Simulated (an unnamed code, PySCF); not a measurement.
Gas-phase reaction (SMILES): C=C(F)F + 4 [H][H] (H2) -> 2 C (CH4) + 2 F (HF); energy of full hydrogenation.

Each molecule is optimised on its own at B3LYP-D3(BJ)/def2-TZVP (unnamed code). Valence correlation only, unless marked. No spin-orbit coupling. Non-relativistic. CBS marks a two-point X^-3 extrapolation of the correlation energy; Hartree-Fock from the larger set. [CCSD(T)-MP2]/basis is that difference in the basis named. Thermal terms are rigid-rotor harmonic-oscillator values from B3LYP-D3(BJ) frequencies (PySCF) at 298.15 K and 1 atm. 1 Eh = 627.5095 kcal/mol.

```
species      E, RI-MP2/CBS(aug-cc-pVTZ,aug-cc-pVQZ)+[CCSD(T)-MP2]/aug-cc-pVTZ (unnamed code) (Eh)  E, wB97X-V/def2-TZVPD (unnamed code) (Eh)  H - E (Eh)  G - E (Eh)
-----------  ------------------------------------------------------------------------------  -----------------------------------  ----------  ----------
C=C(F)F                                                                          -276.85037                           -277.09818     0.04125     0.01118
[H][H] (H2)                                                                        -1.17524                             -1.17238     0.01336    -0.00144
C (CH4)                                                                           -40.46129                            -40.51531     0.04840     0.02728
F (HF)                                                                           -100.39388                           -100.45520     0.01259    -0.00713
```

Problem. Work out ΔE and ΔH, ΔG, ΔS and the equilibrium constant at 298.15 K at the first level, then ΔH at the second.

Solution. 
1. ΔE = [2×(-40.46129) + 2×(-100.39388)] - [(-276.85037) + 4×(-1.17524)] = -0.15901 Eh = -99.8 kcal/mol at RI-MP2/CBS(aug-cc-pVTZ,aug-cc-pVQZ)+[CCSD(T)-MP2]/aug-cc-pVTZ.
2. The terms H - E add up to 0.02729 Eh, so ΔH = (-0.15901 + (0.02729))×627.5095 = -82.7 kcal/mol.
3. The terms G - E add up to 0.03488 Eh, so ΔG = -77.9 kcal/mol, and ΔS = (0.02729 - (0.03488))×627509.5/298.15 = -16.0 cal/(mol K).
4. log10 K = -ΔG/(RT ln 10) = 57.1, with RT ln 10 = 1.3642 kcal/mol.
5. At wB97X-V/def2-TZVPD the same steps give ΔE = -96.2 and ΔH = -79.1 kcal/mol, a shift of +3.6 from the first level.
